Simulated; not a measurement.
All-electron atom: the radium ion Ra3+ in [Hg] 6p5 (the NIST ground configuration). All-electron calculation, Dirac Kohn-Sham, PBE, spin-unpolarised, spherical densities, point nucleus; open shells fill j = l - 1/2 first. Program: a radial shooting solver on a logarithmic mesh with Libxc functionals.

Spin-orbit splittings of the eigenvalues, e(l+1/2) - e(l-1/2), with zeta = 2 splitting/(2l+1) and mean radii in bohr:

| shell | occ. | splitting (eV) | zeta (eV) | <r> j=l-1/2 | <r> j=l+1/2 |
|---|---|---|---|---|---|
| 2p | 6 | 3077 | 2051 | 0.04921 | 0.05890 |
| 3p | 6 | 700.4 | 466.9 | 0.1480 | 0.1655 |
| 3d | 10 | 145.2 | 58.06 | 0.1431 | 0.1484 |
| 4p | 6 | 178.3 | 118.9 | 0.3429 | 0.3786 |
| 4d | 10 | 33.10 | 13.24 | 0.3779 | 0.3888 |
| 4f | 14 | 8.231 | 2.352 | 0.3850 | 0.3906 |
| 5p | 6 | 39.13 | 26.08 | 0.7679 | 0.8490 |
| 5d | 10 | 5.569 | 2.227 | 0.9772 | 1.008 |
| 5f | 0 | 0.3816 | 0.1090 | 1.889 | 1.931 |
| 6p | 5 | 6.222 | 4.148 | 1.851 | 2.060 |
| 6d | 0 | 0.5921 | 0.2368 | 2.807 | 2.884 |

Run time: the run behind this took 0.26 s on one thread (processor not recorded).
